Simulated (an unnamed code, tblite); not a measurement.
Cost and result up the ladder for Nb(C5H4Me)2H2 (C₁₂H₁₆Nb) (29 atoms). The state is a doublet with charge 0. Geometry: PBE-D4/def2-SVP.

```xyz
29

Nb    0.0013   -0.1430   -0.0043
C    -0.6325    0.3833   -2.2913
C    -1.4370    1.5583   -2.7652
C     0.7995    0.3088   -2.2324
C     1.1796   -1.0239   -1.8776
C    -0.0221   -1.7855   -1.7058
C    -1.1366   -0.9182   -1.9560
H    -2.4536    1.5546   -2.3287
H    -1.5391    1.5341   -3.8718
H    -0.9526    2.5136   -2.4879
H     1.4846    1.1357   -2.4498
H     2.2063   -1.3934   -1.7657
H    -0.0797   -2.8496   -1.4472
H    -2.1970   -1.1990   -1.9267
C     0.6380    0.2150    2.3127
C     1.4641    1.3403    2.8632
C    -0.7949    0.1746    2.2466
C    -1.2013   -1.1236    1.8038
C    -0.0150   -1.8962    1.5817
C     1.1164   -1.0714    1.8923
H     2.4876    1.3335    2.4430
H     1.5467    1.2520    3.9683
H     1.0087    2.3219    2.6324
H    -1.4627    0.9998    2.5176
H    -2.2346   -1.4648    1.6662
H     0.0208   -2.9413    1.2514
H     2.1710   -1.3709    1.8454
H     1.0652    1.2647    0.0661
H    -1.0312    1.2905    0.0196
```

The unnamed code on 2 threads of AMD EPYC 7R13 on a shared host and a share (18 GiB) of an NVIDIA H100 80GB HBM3; xTB runs through tblite. Times are rough, summed over both states, and most runs start from the orbitals of an earlier one. ωB97X-V/def2-TZVP serves as the yardstick here, not as an exact answer. The other state is a singlet.

In the def2 sets Nb takes a core potential; there is no spin–orbit coupling. The xTB rows come from tblite. Single mean-field runs in def2-TZVP are fitted with def2-universal-jkfit. No other spin state of charge 0 was run.

Raw xTB energies of ions are shifted by several eV, and xTB has no spin-polarisation term.

```json
{"level": "GFN2-xTB", "functions": "73"}
{"level": "GFN1-xTB", "functions": "89"}
{"level": "PBE-D4/def2-TZVP", "functions": "508", "wall time": "11 s"}
{"level": "PBE0-D4/def2-TZVP (with forces)", "functions": "508", "wall time": "14 s"}
{"level": "ωB97X-V/def2-TZVP (with forces)", "functions": "508", "wall time": "26 s"}
```

**Question.** Estimate what each level gives for the vertical IE (eV).

**Answer.** 
```json
{"level": "GFN2-xTB", "vertical IE (eV)": "10.56", "difference from ωB97X-V/def2-TZVP (eV)": "4.38"}
{"level": "GFN1-xTB", "vertical IE (eV)": "11.77", "difference from ωB97X-V/def2-TZVP (eV)": "5.59"}
{"level": "PBE-D4/def2-TZVP", "vertical IE (eV)": "6.29", "difference from ωB97X-V/def2-TZVP (eV)": "0.11"}
{"level": "PBE0-D4/def2-TZVP (with forces)", "vertical IE (eV)": "6.30", "difference from ωB97X-V/def2-TZVP (eV)": "0.12"}
{"level": "ωB97X-V/def2-TZVP (with forces)", "vertical IE (eV)": "6.18", "difference from ωB97X-V/def2-TZVP (eV)": "0.00"}
```
